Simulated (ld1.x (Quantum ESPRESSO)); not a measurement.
Pseudopotential generation for Ni (Z = 28): ultrasoft, PBEsol, fully relativistic.

Ni, ultrasoft, made with ld1.x (Quantum ESPRESSO) 7.5 (PBEsol, fully relativistic). Core [Ne] 3s2, reference 3p6 3d8 4s2 4p0. Waves: 4s (bound): rcut 1.50, rcutus 2.00 bohr; 4s channel at 1.6 Ry: rcut 1.50, rcutus 2.00 bohr; 3p (bound): rcut 1.10, rcutus 1.55 bohr; 4p (bound, empty): rcut 1.10, rcutus 1.55 bohr; 3d (bound): rcut 1.00, rcutus 1.35 bohr; 3d channel at 0.3 Ry: rcut 1.00, rcutus 1.35 bohr. Local part: all-electron potential smoothed inside 1.60 bohr (lloc = -1). Core correction: a·sin(br)/r model core, default radius (core density twice the valence density). Augmentation charge: built from norm-conserving waves at rcut, not smoothed further.

Open shells are filled in proportion to 2j + 1 (rel_dist='average').

All-electron outer shells of the reference configuration (PBEsol, scalar-relativistic, ld1.x):

```json
{"shell": "2p", "level (eV)": "-844.17", "outermost node (bohr)": "–", "outermost maximum (bohr)": "0.16"}
{"shell": "3s", "level (eV)": "-110.78", "outermost node (bohr)": "0.30", "outermost maximum (bohr)": "0.64"}
{"shell": "3p", "level (eV)": "-71.25", "outermost node (bohr)": "0.27", "outermost maximum (bohr)": "0.65"}
{"shell": "3d", "level (eV)": "-8.90", "outermost node (bohr)": "–", "outermost maximum (bohr)": "0.63"}
{"shell": "4s", "level (eV)": "-5.66", "outermost node (bohr)": "0.92", "outermost maximum (bohr)": "2.24"}
{"shell": "4p", "level (eV)": "-1.19", "outermost node (bohr)": "1.00", "outermost maximum (bohr)": "3.14"}
```

Results:

```json
{"Configuration tests": "test run stopped at test 4 of 7 (negative rho), 2 before it not solved; not counted: 3p6 3d8 4s0 4p0 (pseudo-atom not self-consistent, printed error -52.1 eV); 3p6 3d7 4s0 4p0 (solver errors, printed error -2733 eV)", "Lowest eigenvalue of the overlap operator": "0.10 (p1/2 channel)"}
```

A Bessel basis up to 400 Ry misses an occupied level by 0.50 Ry, so cutoffs and ghosts were not judged.

Generation and tests took about 7.1 s on one core of a shared server CPU.
